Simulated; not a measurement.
Reaction (formal exchange of groups at the Se–Ga bond): `[CH3][Ga]([Cl])[SeH]` + `[Cl][SnH]([Cl])[Cl]` → `[Cl][Sn]([Cl])([Cl])[SeH]` + `[CH3][GaH][Cl]`

Calculated with an electronic-structure code (gas phase, PBE0-D4/def2-TZVP geometries, no zero-point term in ΔE). CCSD(T)/CBS is the MP2 limit (def2-TZVPP, def2-QZVPP) plus CCSD(T) − MP2 in def2-TZVPP, frozen cores. DFT in def2-TZVPP. Elements past krypton have def2 core potentials. For Ga, Se, Sn outer-core shells are correlated without core-valence functions, which leaves a few kJ/mol of doubt a bond. Scalar relativity is left out up to krypton. Each species was taken in one conformer, which may not be the lowest.

```
          level  ΔE (kJ/mol)
         B97M-V         32.0
CCSD/def2-TZVPP         39.8
```

Q: What does CCSD(T)/CBS give? (Estimate.)

A: the program gave: +31.5 kJ/mol. The listed levels differ from it by 0.5, 8.3 kJ/mol.

Largest T1 diagnostic among the species: 0.011.

At CCSD(T), def2-SVP lies +6.3 kJ/mol from the extrapolated value and def2-TZVPP +7.5 kJ/mol. From BLYP to BHLYP (50 % exact exchange), in def2-TZVPP and without D4, ΔE moves by +6.2 kJ/mol.

CCSD(T)/CBS has its own doubt, a few kJ/mol and more with outer-core shells, so smaller differences from it don't rank the levels.

Wall-clock times of runs on species here (5 to 8 atoms): PBE0-D4/def2-TZVPP single point (4 runs), 2.2 to 5 s each; PBE0-D4/def2-TZVP vibrational analysis (4 runs), 54 s to 2.4 min each. They ran on 2 to 4 threads of Arm Neoverse V2 or Intel Xeon Platinum 8488C (where recorded). Some hosts were shared, so the times are rough. The program was a development build.
